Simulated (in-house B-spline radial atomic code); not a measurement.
OLYP excitations of No2+

Method: OLYP. Computed with an all-electron radial atomic-structure program (B-spline basis): linear response of the closed shell [Rn] 5f14 with the functional's adiabatic kernel; scalar-relativistic (spin-free one-electron X2C), finite nucleus, no spin-orbit coupling, no double excitations, S, P, D and F terms only; shells from n = 4 respond. Only terms of natural parity with L up to 3 were computed.

Spin-orbit coupling is strong here, so these LS terms don't match observed levels.

Command:
```bash
python run_td.py task.json out
```
Settings (radii: box in bohr, nucleus in fm):
```
Z                        102
electrons                100
configuration            [Rn] 5f14
hamiltonian              x2c
method                   optx,lyp
box_radius               29.48
rms_radius               5.89892
intervals                72
```

Cost of the run: 13 s on 1 thread of Arm Neoverse N1, with other jobs on the host.

The lowest states, in the order of their Tamm-Dancoff energies; the method's threshold (minus the highest occupied level) is 20.933 eV. Labels give the largest channel, * marks a mixed state, and oscillator strengths are full-response dipole values. Semilocal kernels can invert the small singlet-triplet splittings of Rydberg terms. Energies in eV:

```tsv
state	full response	Tamm-Dancoff	oscillator strength
5f → 7s 3F	4.487	4.497	-
5f → 7s 1F	4.624	4.628	-
5f → 6d 3P	7.489	7.558	-
5f → 6d 3F	?	?	-
5f → 6d 1F	8.201	8.214	-
5f → 6d 1P	9.224	9.575	0.266
5f → 7p 3D	9.988	9.993	-
5f → 7p 1D	10.163	10.177	-
5f → 8s 3F	?	?	-
5f → 8s 1F	14.542	14.543	-
```

Q: Where does 5f → 8s 3F lie?

A: At 14.509 eV in full response, 14.511 eV in Tamm-Dancoff.

Q: Where does 5f → 6d 3F lie?

A: At 7.762 eV in full response, 7.789 eV in Tamm-Dancoff.

Q: How large is the singlet-triplet splitting of 5f → 7s (F terms) in Tamm-Dancoff?

A: 0.131 eV, from the unrounded values.

Q: What polarisabilities and dispersion coefficient does the method give?

A: Dipole 8.576 bohr³, quadrupole 22.04 bohr⁵, C6 60.42 hartree·bohr⁶ for two such species.
